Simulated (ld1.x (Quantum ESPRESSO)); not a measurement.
**Building the PAW potential for Pt (Z = 78) (PBE, fully relativistic).**

```
Element                 : Pt (Z = 78)
Generator               : ld1.x (Quantum ESPRESSO) 7.5
Type                    : PAW
Functional              : PBE
Relativity              : fully relativistic
Frozen core             : [Kr] 4d10 4f14
Valence charge          : 18
Reference configuration : 5s2 5p6 5d9 6s0.5 6p0.5
Partial waves           : 5s (bound): rcut 1.25, rcutus 1.60 bohr; 6s (bound): rcut 1.25, rcutus 1.60 bohr; 5p (bound): rcut 1.60, rcutus 1.80 bohr; 6p (bound): rcut 1.60, rcutus 1.80 bohr; 5d (bound): rcut 1.55, rcutus 1.90 bohr; 5d channel at 3.95 Ry: rcut 1.55, rcutus 1.90 bohr; 5f channel at 0.15 Ry: rcut 1.50, rcutus 1.90 bohr; 5f channel at 0.55 Ry: rcut 1.50, rcutus 1.90 bohr
Local potential         : all-electron potential smoothed inside 1.55 bohr (lloc = -2)
Core correction         : Bessel-smoothed model core inside 1.00 bohr
Augmentation charge     : PSQ, inside the norm-conserving radii
```

Open shells are filled in proportion to 2j + 1 (rel_dist='average').

All-electron outer shells of the reference configuration (PBE, scalar-relativistic, ld1.x):

```csv
shell,level (eV),outermost node (bohr),outermost maximum (bohr)
4d,-307.91,0.20,0.42
5s,-102.91,0.49,0.87
4f,-71.15,–,0.38
5p,-57.12,0.53,0.98
5d,-7.20,0.57,1.26
6s,-6.46,1.14,2.35
6p,-1.40,1.36,3.55
```

Question: Does this generation succeed?

Answer: No. ld1.x (Quantum ESPRESSO) 7.5 stopped with "find_q: problem finding q": no Bessel wave vectors were found for the pseudised augmentation function at its matching radius.

The run behind this lasted 0.34 s of wall time on one thread (processor not recorded).
